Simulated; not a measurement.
A set of 12 reactions (group exchange), with CCSD(T)/CBS values in kJ/mol:

```json
{"reaction": "`[F][GeH2][AlH2]` + `CC(N)=O` → `[NH2][AlH][GeH2][F]` + `CC=O`", "ΔE": "-80.5"}
{"reaction": "`[OH][GeH2][O][SiH3]` + `CCCF` → `FCC[SiH3]` + `C[O][GeH2][OH]`", "ΔE": "174.4"}
{"reaction": "`[SH][SnH3]` + `FC[SiH3]` → `F[CH]([SiH3])[SnH3]` + H₂S", "ΔE": "83.8"}
{"reaction": "`[CH3][Sb]([CH3])[SiH3]` + BH₃ → `[BH2][Sb]([CH3])[CH3]` + SiH₄", "ΔE": "22.0"}
{"reaction": "`C=C[Se]CC` + `C=N` → `C=C[Se]C=N` + `CC`", "ΔE": "-12.2"}
{"reaction": "`C[N](C)[InH][SH]` + `CCO` → `C[CH](O)[InH][SH]` + `CNC`", "ΔE": "52.5"}
{"reaction": "`C[SiH](Cl)CF` + `O/C=C(\\O)F` → `O[SiH](Cl)CF` + `C/C(F)=C\\O`", "ΔE": "-121.2"}
{"reaction": "`O[Si@H](F)[Si@H](O)F` + CH₄ → `C[Si@H](O)[Si@H](O)F` + H–F", "ΔE": "141.8"}
{"reaction": "`C#C[Se][SiH3]` + `C[SiH3]` → `[SiH3]C[Se][SiH3]` + `C#C`", "ΔE": "10.9"}
{"reaction": "`Cl[SiH2]Cl` + `B[Se]C=C` → `B[Se][SiH2]Cl` + `C=CCl`", "ΔE": "63.4"}
{"reaction": "`C=C(C)C(F)Cl` + `C#C` → `C#CC(=C)C` + `FCCl`", "ΔE": "-9.1"}
{"reaction": "`[F][GeH2][AlH2]` + `OBCF` → `FC[BH][GeH2][AlH2]` + `OF`", "ΔE": "603.9"}
```

Computed with an electronic-structure code on PBE0-D4/def2-TZVP structures; ΔE is electronic, products minus reactants. CCSD(T)/CBS adds triple-zeta CCSD(T) − MP2 to the extrapolated MP2 energy (def2 sets, frozen cores). This one scheme is used for every species. Double bonds are as drawn, so ΔE can hold a change between cis and trans. Functionals use def2-TZVPP. B3LYP here is the variant with VWN-RPA as its local correlation; programs differ in this. Elements past krypton have def2 core potentials. For Ge, In, Sb, Se, Sn outer-core shells are correlated without core-valence functions, which leaves a few kJ/mol of doubt a bond. Scalar relativity is left out up to krypton. One conformer a species, not always the lowest.

Question: Give the mean, mean absolute and largest difference (level minus CCSD(T)/CBS, kJ/mol) for: r2SCAN-D4, PBE0-D4, B3LYP-D4, ωB97X-V, ωB97M-V, B2PLYP, PBE, r2SCAN, B3LYP, HF/def2-TZVPP, CCSD/def2-TZVPP, HF/def2-QZVPP, MP2/CBS(def2), CCSD/CBS(def2). (Best estimate.)

Answer: Computed: 
| level | mean | mean absolute | largest |
| --- | --- | --- | --- |
| r2SCAN-D4 | -1.0 | 8.2 | -15.8 |
| PBE0-D4 | -2.0 | 9.7 | 17.6 |
| B3LYP-D4 | -0.8 | 6.0 | -10.1 |
| ωB97X-V | 1.1 | 4.8 | 12.9 |
| ωB97M-V | 0.8 | 3.6 | 8.0 |
| B2PLYP | 1.7 | 6.1 | 11.1 |
| PBE | -5.6 | 14.2 | -36.7 |
| r2SCAN | -0.8 | 8.7 | -16.9 |
| B3LYP | 0.1 | 8.5 | -16.1 |
| HF/def2-TZVPP | 10.8 | 13.4 | 58.4 |
| CCSD/def2-TZVPP | 1.3 | 2.3 | 6.3 |
| HF/def2-QZVPP | 11.5 | 14.4 | 63.9 |
| MP2/CBS(def2) | 3.2 | 4.9 | 26.7 |
| CCSD/CBS(def2) | 1.5 | 1.8 | 10.1 |

The largest T1 diagnostic in the set is 0.015, for `C[N](C)[InH][SH]` (customary mark 0.02).

CCSD(T)/CBS is a level of theory with its own doubt, and the functionals carry their triple-zeta basis error, so these figures describe this set and don't rank the functionals.

Wall times of runs on species here (2 to 13 atoms): PBE0-D4/def2-TZVPP single point (46 runs), 0.15 to 9 s each on 2 to 4 threads, plus one NVIDIA H100 GPU for 3 of the runs; r2SCAN-D4/def2-TZVPP single point (46 runs), 0.45 to 11 s each on 2 to 4 threads, plus one NVIDIA H100 GPU for 3 of the runs; wB97X-V/def2-TZVPP single point (46 runs), 0.4 to 20 s each on 2 to 4 threads, plus one NVIDIA H100 GPU for 3 of the runs; CCSD(T)/def2-QZVPP single point (11 runs), 0.75 s to 4.8 min each on 2 to 4 threads; PBE0-D4/def2-TZVP relaxation (45 runs), 0.6 to 95 s each on 2 to 4 threads, plus one NVIDIA H100 GPU for 4 of the runs; PBE0-D4/def2-TZVP vibrational analysis (33 runs), 1.2 s to 6.5 min each on 2 to 4 threads, plus one NVIDIA H100 GPU for one of the runs. They ran on various AMD EPYC, Arm Neoverse and Intel Xeon processors (where recorded). Some hosts and some GPUs were shared, so the times are rough. The program was a development build.
